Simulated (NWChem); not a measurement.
|  | SMILES | formula | geometry optimised at |
|---|---|---|---|
| A | [Cl][Sn][Br] | SnBrCl, singlet | PBE0/def2-SVP |
| B | [OH][Ga]([F])[Br] | GaHOBrF | PBE0/def2-SVP |
| C | C=CC(=C)F | C4H5F | PBE0/def2-SVP |
| D | [NH2][SnH2][F] | SnNH4F | PBE0/def2-SVP |

**Question.** Rank by static isotropic polarisability, lowest first, as NWChem gives it at LDA (Slater exchange, VWN5)/def2-SVPD; def2 core potentials past Kr. Flexible species stand in one conformer each, which need not be the lowest.

**Answer.** D (51.3 bohr³), B (53.9 bohr³), C (56.8 bohr³), A (82.2 bohr³)
